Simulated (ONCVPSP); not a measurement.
## Re (Z = 75): ONCV pseudisation with PW91, fully relativistic reference atom.

ONCVPSP 4.0.1 input, shortened (lines: element, Z, core and valence counts, functional; n l f; lmax; l rc ep ncon nbas qcut; lloc lpopt rc5 dvloc0; l nproj debl; icmod fcfact rcfact), PW91, fully relativistic:

```
  Re 75.00   10    5  -109134      upf
    1    0    2.00
    2    0    2.00
    2    1    6.00
    3    0    2.00
    3    1    6.00
    3    2   10.00
    4    0    2.00
    4    1    6.00
    4    2   10.00
    4    3   14.00
    5    0    2.00
    5    1    6.00
    5    2    5.00
    6    0    1.50
    6    1    0.50
    2
    0    1.70    0.00    4    6    6.40
    1    1.90    0.00    4    7    8.70
    2    2.05    0.00    3    8    6.50
    4    5    1.25    2.00
    0    2    1.00
    1    3    3.00
    2    3    3.60
    0    0.00    0.00
```

Open shells are filled in proportion to 2j + 1.

All-electron outer shells of the reference configuration (PW91, scalar-relativistic, ld1.x):

| shell | level (eV) | outermost node (bohr) | outermost maximum (bohr) |
| --- | --- | --- | --- |
| 4d | -256.27 | 0.21 | 0.44 |
| 5s | -86.22 | 0.52 | 0.93 |
| 5p | -47.96 | 0.56 | 1.06 |
| 4f | -43.26 | – | 0.41 |
| 6s | -6.61 | 1.24 | 2.54 |
| 5d | -6.23 | 0.62 | 1.41 |
| 6p | -1.79 | 1.48 | 3.56 |

(1) Does this generation succeed?

Results:

(1) No. ONCVPSP 4.0.1 stopped with "test_data: must have ncon+3 <= nbas <= ncon+5, l= 0": the input breaks a rule of the program on the basis size: nbas must lie between ncon + 3 and ncon + 5.

Timing: the ONCVPSP run behind this lasted 0.01 s of wall time on one thread (processor not recorded).
